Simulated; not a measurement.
Q: All-electron atom: At31+ in [Kr] 4d10 4f8 (the NIST ground configuration). Calculated with a radial shooting solver on a logarithmic mesh with Libxc functionals: Dirac Kohn-Sham, PBE, spin-unpolarised, spherical densities, point nucleus; open shells are shared between the two j in proportion to 2j + 1. Some entries of the table are withheld. Estimate them.

orbital     occ.  eigenvalue (eV)  <r^2> (bohr^2)
1s1/2          2              (1)       0.0003248
2s1/2          2        -18392.12        0.004849
2p1/2          2        -17724.83        0.003393
2p3/2          4        -15123.06        0.004569
3s1/2          2        -5266.735         0.03123
3p1/2          2              (2)         0.02828
3p3/2          4              (3)         0.03444
3d3/2          4        -3890.921         0.02610
3d5/2          6        -3766.791         0.02775
4s1/2          2        -1967.471          0.1402
4p1/2          2        -1835.047             (4)
4p3/2          4        -1674.713             (5)
4d3/2          4              (6)             (7)
4d5/2          6              (8)             (9)
4f5/2    3.42857        -1156.551          0.1531
4f7/2    4.57143        -1148.115          0.1562

A: 
(1) 1s1/2 eigenvalue (eV): -96814.45
(2) 3p1/2 eigenvalue (eV): -4966.408
(3) 3p3/2 eigenvalue (eV): -4376.556
(4) 4p1/2 <r^2> (bohr^2): 0.1400
(5) 4p3/2 <r^2> (bohr^2): 0.1646
(6) 4d3/2 eigenvalue (eV): -1461.099
(7) 4d3/2 <r^2> (bohr^2): 0.1620
(8) 4d5/2 eigenvalue (eV): -1429.590
(9) 4d5/2 <r^2> (bohr^2): 0.1693

The run behind this took 0.17 s of wall time on one thread (processor not recorded).
